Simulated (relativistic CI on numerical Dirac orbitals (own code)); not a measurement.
## Calculated levels, Lv47+

Calculated at this level of theory: Dirac-Coulomb-Breit CI, KLI orbitals optimised for each configuration, a model potential for QED, unscaled Slater integrals (own radial code, finite nucleus).

Configuration list (outside the closed core [Kr] 4d10 4f14): 5s2.5p6.5d, 5s2.5p6.5f, 5s2.5p5.5d2, 5s2.5p6.5g, 5s2.5p5.5d.5f, 5s2.5p6.6s, 5s.5p6.5d2, 5s2.5p5.5d.5g, 5s2.5p6.6p, 5s.5p6.5d.5f, 5s2.5p5.5d.6s, 5s2.5p6.6d, 5p6.5d3, 5p5.5d4, 5p5.5d3.5f. Double excitations out of closed p, d and f shells are left out; levels of such configurations are missing from the list, as are those of other unlisted configurations, and high levels can miss mixing partners. These lack a partner that the ground configuration has and come out too high: 5s2.5p5.5d.5g, 5s2.5p5.5d.6s.

The lowest level is 5s2.5p6.5d 2D_3/2, with 100 % of that term; Hund's rules for 5s2.5p6.5d give 2D with J = 3/2, in agreement.

| No. | Configuration | Term | J | E (eV) | % | Landé g | Lifetime (s) |
| --- | --- | --- | --- | --- | --- | --- | --- |
| 1 | 5s2.5p6.5d | 2D | 3/2 | 0.000 | 100 | 0.794 |  |
| 2 | 5s2.5p6.5d | 2D | 5/2 | 51.944 | 100 | 1.195 | 1.27e-06 |
| 3 | 5p5.5d2(3F) | 4D° | 3/2 | 177.181 | 36 | 0.955 | 1.29e-10 |
| 4 | 5p5.5d2(3F) | 4D° | 1/2 | 179.143 | 79 | 0.172 | 2.46e-11 |
| 5 | 5p5.5d2(3F) | 4F° | 5/2 | 180.924 | 33 | 1.008 | 3.95e-11 |
| 6 | 5p5.5d2(3F) | 2G° | 7/2 | 182.007 | 35 | 1.022 | 1.31e-08 |
| 7 | 5p5.5d2(1S) | 2P° | 3/2 | 189.845 | 35 | 1.323 | 1.33e-10 |
| 8 | 5p5.5d2(3F) | 4D° | 5/2 | 226.249 | 47 | 1.286 | 7.56e-10 |
| 9 | 5p5.5d2(3F) | 4G° | 9/2 | 229.284 | 69 | 1.171 | 1.02e-06 |
| 10 | 5p5.5d2(3F) | 4F° | 7/2 | 230.159 | 41 | 1.250 | 4.18e-11 |
| 11 | 5p5.5d2(3F) | 4D° | 3/2 | 232.170 | 46 | 1.100 | 2.49e-11 |
| 12 | 5p5.5d2(3P) | 4P° | 5/2 | 232.419 | 36 | 1.198 | 4.38e-11 |
| 13 | 5p5.5d2(1G) | 2H° | 11/2 | 233.475 | 74 | 1.133 | 3.50e-04 |
| 14 | 5p5.5d2(3F) | 2G° | 7/2 | 234.136 | 45 | 1.069 | 1.23e-09 |
| 15 | 5p5.5d2(3P) | 2S° | 1/2 | 235.992 | 35 | 1.623 | 1.90e-07 |
| 16 | 5p5.5d2(1G) | 2G° | 7/2 | 238.502 | 32 | 1.132 | 1.28e-10 |
| 17 | 5p5.5d2(3P) | 4D° | 5/2 | 238.859 | 46 | 1.242 | 1.31e-10 |
| 18 | 5p5.5d2(3P) | 4S° | 3/2 | 240.105 | 37 | 1.462 | 9.74e-11 |
| 19 | 5p5.5d2(1G) | 2G° | 9/2 | 240.983 | 65 | 1.096 | 1.74e-05 |
| 20 | 5p5.5d2(1G) | 2F° | 5/2 | 249.076 | 68 | 0.877 | 8.80e-13 |
| 21 | 5p5.5d2(3F) | 2D° | 3/2 | 254.481 | 47 | 0.868 | 3.64e-13 |
| 22 | 5p5.5d2(3P) | 2P° | 1/2 | 259.480 | 76 | 0.641 | 3.23e-13 |
| 23 | 5p5.5d2(3F) | 4G° | 11/2 | 280.914 | 74 | 1.220 | 7.17e-07 |
| 24 | 5p5.5d2(1D) | 2F° | 7/2 | 282.422 | 39 | 1.210 | 6.32e-11 |
| 25 | 5p5.5d2(1D) | 2D° | 5/2 | 283.513 | 54 | 1.211 | 3.77e-10 |
| 26 | 5p5.5d2(3F) | 4F° | 9/2 | 285.467 | 51 | 1.205 | 6.14e-07 |
| 27 | 5p5.5d2(1D) | 2P° | 1/2 | 289.181 | 59 | 1.109 | 4.50e-11 |
| 28 | 5s2.5p6.5f | 2F° | 5/2 | 292.589 | 77 | 0.881 | 2.03e-13 |
| 29 | 5p5.5d2(1D) | 2F° | 7/2 | 292.649 | 39 | 1.201 | 5.85e-09 |
| 30 | 5p5.5d2(1S) | 2P° | 3/2 | 298.150 | 56 | 1.286 | 4.93e-08 |

Energies count from the lowest computed level; ° marks odd parity; lifetimes are radiative, by E1, M1, E2, M2, E3 decay to levels of this space only. Percentages are summed over parent terms; the parents shown are those of the largest component, closed shells are left out there.

The mean weight of the leading LS term, summed over parents, in these 30 levels is 54 %, and that of the leading jj configuration (from the same eigenvectors) 96 %, so jj coupling describes them better and the LS labels are nominal.

At this charge energies of transitions that change n are usually good to better than 1 %, and those within a shell (Δn = 0) to a few per cent.

LS names give the leading component of a level, which can be under half, so a name can repeat, a term be missing and a line seem to break the LS rules.

Time and hardware: the run behind this needed 1.8 s on one thread of Intel Xeon Platinum 8488C (Sapphire Rapids). The host was shared with other jobs.
